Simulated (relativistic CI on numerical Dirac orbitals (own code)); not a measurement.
Calculated at this level of theory: Dirac-Coulomb-Breit CI, separate exchange-only KLI orbitals for each configuration, QED by a radiative potential, unscaled Slater integrals (own radial code, finite nucleus).

Configuration list (outside the closed core [Ne]): 3s2 3p5, 3s2 3p4 3d, 3s 3p6, 3s 3p5 3d, 3s 3p4 3d2, 3p6 3d, 3s2 3p4 4s, 3s2 3p3 3d 4p, 3s2 3p4 4p, 3s 3p4 3d 4s, 3p6 4s, 3s2 3p4 4d, 3s2 3p4 4f, 3p6 4p, 3s 3p5 4s, 3s 3p5 4p, 3p5 3d 4p, 3s 3p5 4d, 3s 3p5 4f, 3s2 3p4 5s, 3s2 3p3 4s 4p, 3s2 3p4 5p, 3s2 3p4 5d, 3s2 3p4 5f, 3s2 3p4 5g, 3s 3p4 4s2, 3s2 3p4 6s, 3s 3p5 5s, 3s2 3p3 3d2, 3s2 3p2 3d3, 3s 3p3 3d3, 3s2 3p2 3d2 4s, 3s2 3p2 3d2 4p, 3s2 3p2 3d2 4d, 3p5 3d2, 3p4 3d3, 3p4 3d2 4s, 3p4 3d2 4p, 3p4 3d2 4d, 3s2 3p3 3d 4s, 3s 3p3 3d2 4s, 3s2 3p2 3d 4s2, 3s2 3p2 3d 4s 4p, 3s2 3p2 3d 4s 4d, 3p5 3d 4s, 3p4 3d 4s2, 3p4 3d 4s 4p, 3p4 3d 4s 4d, 3s2 3p3 4s2, 3s 3p3 3d 4s2, 3s2 3p2 4s2 4p, 3s2 3p2 4s2 4d, 3s2 3p3 4p2, 3s2 3p2 3d 4p2, 3s 3p3 3d 4p2, 3s2 3p2 4s 4p2, 3s2 3p2 4p3, 3s2 3p2 4p2 4d. Double excitations out of closed p, d and f shells are left out; levels of such configurations are missing from the list, as are those of other unlisted configurations, and high levels can miss mixing partners. These lack a partner that the ground configuration has and come out too high: 3s2 3p4 4f, 3s 3p5 4p, 3s 3p5 4d, 3s 3p5 4f, 3s2 3p4 5s.

At this charge energies of transitions that change n are usually good to better than 1 %, and those within a shell (Δn = 0) to a few per cent.

Outline of the computed level scheme of Sg XC. Lowest level of each configuration: 3s2 3p5 2P°_3/2 at 0.00 eV; 3s2 3p4 3d 2D_3/2 at 378.17 eV; 3s2 3p3 3d2 4F°_3/2 at 780.24 eV; 3s2 3p2 3d3 4F_3/2 at 1209.44 eV.

Some strong electric-dipole decays among the lowest 45 levels: 3s2 3p3 3d2 2F°_7/2 → 3s2 3p4 3d 2D_5/2 (5.2e+12 s⁻¹); 3s2 3p4 3d 2D_5/2 → 3s2 3p5 2P°_3/2 (5.1e+12 s⁻¹); 3s2 3p3 3d2 2G°_9/2 → 3s2 3p4 3d 2F_7/2 (4.4e+12 s⁻¹); 3s2 3p3 3d2 2G°_7/2 → 3s2 3p4 3d 4D_5/2 (3.8e+12 s⁻¹); 3s2 3p4 3d 2P_3/2 → 3s2 3p5 2P°_3/2 (3.6e+12 s⁻¹); 3s2 3p3 3d2 2P°_1/2 → 3s2 3p4 3d 2D_3/2 (3.0e+12 s⁻¹); 3s2 3p3 3d2 4F°_9/2 → 3s2 3p4 3d 4F_9/2 (2.7e+12 s⁻¹); 3s2 3p3 3d2 2F°_5/2 → 3s2 3p4 3d 2D_3/2 (2.7e+12 s⁻¹).

LS names give the leading component of a level, which can be under half, so a name can repeat, a term be missing and a line seem to break the LS rules.

Time and hardware: the run behind this took 23 s of wall time on one thread of Arm Neoverse N1. The host was shared with other jobs.
